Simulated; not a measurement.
Problem. The radium ion Ra+, [Rn] 7s1. Calculated with a radial shooting solver on a logarithmic mesh with Libxc functionals: non-relativistic Kohn-Sham, LDA (Slater exchange, Perdew-Wang correlation), spin-polarised, spherical densities, point nucleus. Every spin shell is full or empty, so the densities are truly spherical. Functionals are evaluated on that one density, not self-consistently. Rank these orbital-free kinetic functionals by their error against the exact value of the orbitals, and give that value: Thomas-Fermi, von Weizsacker, TF + vW, TF + vW/5, APBEK, revAPBEK, Perdew 92, Thakkar, Pearson, LKT, PG1, Ernzerhof.

Solution. Exact: 23081.7 hartree. From best to worst, with 100 (|E| - |E exact|)/|E exact| (equal figures are ties): APBEK +0.06, revAPBEK +0.19, Ernzerhof -0.46, Perdew 92 -0.65, Thakkar -0.79, Pearson -0.80, TF + vW/5 +2.39, Thomas-Fermi -4.46, PG1 +11.95, LKT +15.35, TF + vW +29.80, von Weizsacker -65.74.

Timing: the run behind this took 0.46 s on one thread (processor not recorded).
